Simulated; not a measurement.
Coupled-cluster diagnostics for Zr(C5H4NH2)Cl3 (C₅H₆Cl₃NZr).

Geometry of the singlet (PBE-D4/def2-SVP):

```xyz
16

Zr   -0.455    1.354   -0.404
C     0.745   -0.855   -0.068
N     1.913   -1.112   -0.754
C     0.632   -0.202    1.204
C    -0.755   -0.139    1.554
C    -1.505   -0.707    0.491
C    -0.588   -1.126   -0.525
H     1.832   -1.253   -1.762
H     2.732   -0.566   -0.487
H     1.469    0.166    1.809
H    -1.165    0.303    2.471
H    -2.598   -0.783    0.440
H    -0.851   -1.594   -1.481
Cl   -2.337    2.638    0.256
Cl   -0.540    1.187   -2.780
Cl    1.471    2.689    0.034
```

In the def2 sets Zr takes a core potential; there is no spin–orbit coupling. Correlated methods freeze 21 core orbitals; core or outer-core shells of Zr are correlated, in sets that lack core-valence functions.

(1) Estimate the CCSD(T) correlation energy, the shares of MP2 and (T), T1 and the reference's ⟨S²⟩ for: charge 0, singlet, own geometry in def2-TZVPP; and the rough time on 2 threads of AMD EPYC 7R13 on a shared host and a share (18 GiB) of an NVIDIA H100 80GB HBM3.

## Answers

(1) 
| state | basis | correlation (eV) | MP2 share (%) | (T) share (%) | T1 | ⟨S²⟩ (pure) | wall time |
| --- | --- | --- | --- | --- | --- | --- | --- |
| charge 0, singlet, own geometry | def2-TZVPP | -57.123 | 93.2 | 5.0 | 0.014 | 0.00 (0.00) | 86 s |
Customary marks for T1 are 0.02 (closed shells), 0.045 (open shells) and about 0.05 (3d metals). T1 stays under 0.02 throughout.
